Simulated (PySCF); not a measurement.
Compound: Ag(CO)(OH), CHAgO₂ (singlet state).
Structure used (PBE0-D3(BJ)/def2-SVP), in Å, numbered top down from 1:
```xyz
5
CHAgO2 angstrom
Ag    -0.0431    0.1080   -0.1691
C     -0.0414    0.2162    1.7911
O     -0.0280    0.2509    2.9196
O     -0.0728    0.0723   -2.1233
H      0.2601   -0.7579   -2.4805
```

Theory: PySCF, PBE0-D3(BJ)/def2-SVP geometry optimisation, gas phase, def2 core potentials past Kr.

Q: Which atoms are bound to Ag1, and at what distances?

A: 2 atoms: O4 1.955 Å, C2 1.963 Å. The nearest atom not counted as bound is H5, at 2.49 Å.

Q: What is the shape at Ag1?

A: Almost linear: angle 177.7°.

Q: What are the other bond lengths?

A: C2–O3 1.129 Å; O4–H5 0.963 Å.

Q: Give some angles away from the centre.

A: Ag1–C2–O3 178.5°.

Point group: Cs (tolerance 0.08 Å). Charge 0, singlet. No frequency check.

The run took 54 s wall on one thread, Arm Neoverse N1 (aarch64) (shared host), and the process peaked at 0.31 GiB of memory. These figures are those of the optimisation.
